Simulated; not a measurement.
Li+, configuration 1s1 2s1 (not the ground configuration).

Calculated with a radial shooting solver on a logarithmic mesh with Libxc functionals: scalar-relativistic Kohn-Sham, SOGGA, spin-polarised, spherical densities, point nucleus; open shells are filled with parallel spins first.

Energy parts (eV):
| part | energy |
|---|---|
| total | -137.678 |
| kinetic | 137.393 |
| electron-nucleus | -289.084 |
| Hartree | 43.824 |
| exchange-correlation | -29.812 |

Orbitals (lengths in bohr, moments of r in powers of bohr; <r^-3> diverges for s and p1/2; r(max) is where P^2 peaks):
1s up: occ. 1; eigenvalue (eV) -89.5701; r(max) 0.3342; <r^4> 0.3217
2s up: occ. 1; eigenvalue (eV) -13.0673; r(max) 2.098; <r^4> 86.78
2p up: occ. 0; eigenvalue (eV) -10.6883; <r^-3> 0.4773; r(max) 1.902; <r^4> 85.97

The highest occupied level is 2s up at -13.067 eV. Summed over all electrons, <r^2> = 7.510 bohr^2, which gives a Langevin (diamagnetic) susceptibility term of -5.95 x 10^-6 cm^3/mol.

Time and hardware: the run behind this took 0.05 s of wall time on one thread (processor not recorded).
